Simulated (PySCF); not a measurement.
**From a computed spectrum to the compound**

A species of 8 atoms with charge 2 has these harmonic modes (PBE0, small Gaussian bases with core potentials, PySCF 2.14.0):

| cm⁻¹ | km/mol | symmetry |
| --- | --- | --- |
| 19 | 4.5 | a'' |
| 126 | 22.9 | a'' |
| 274 | 13.1 | a' |
| 367 | 30.8 | a' |
| 497 | 1.6 | a' |
| 600 | 3.1 | a'' |
| 771 | 149.1 | a' |
| 959 | 7.2 | a' |
| 989 | 16.0 | a' |
| 1028 | 27.6 | a'' |
| 1301 | 176.3 | a' |
| 1363 | 105.2 | a' |
| 1390 | 25.0 | a'' |
| 1420 | 93.9 | a' |
| 1540 | 503.6 | a' |
| 3034 | 133.3 | a' |
| 3106 | 50.6 | a'' |
| 3220 | 31.7 | a' |

Question: Which species is it, and in which structure?

Answer: [Gd(MeCOO)]2+ (singlet in the valence; each metal's 4f electrons, 7 of them, lie in its core potential, out of spins and levels):
```xyz
8

Gd    0.0087    0.0000   -0.6918
O     1.0641    0.0000    1.1436
O    -1.0998    0.0000    1.1188
C    -0.0287    0.0000    1.8546
C    -0.0390    0.0000    3.3071
H    -1.0610    0.0000    3.7040
H     0.5332   -0.8769    3.6661
H     0.5332    0.8769    3.6661
```
Ideal gas at 298.15 K and 1 bar: S = 365.2 J/(mol K), Cp = 82.9 J/(mol K), H − H(0 K) = 17.8 kJ/mol (rigid rotor, harmonic modes, spin degeneracy alone, that of the 4f electrons in the core included; the modes under 60 cm⁻¹ make these uncertain). An lcecp potential fixes the number of 4f electrons, so in runs with it no electron can move into or out of that shell.
 This is one of several that fit.

The PySCF run behind this (8 atoms in its input) took 1.7 min of wall time on 2 threads of AMD EPYC 9R45 (Zen 5). The host was shared with other jobs.
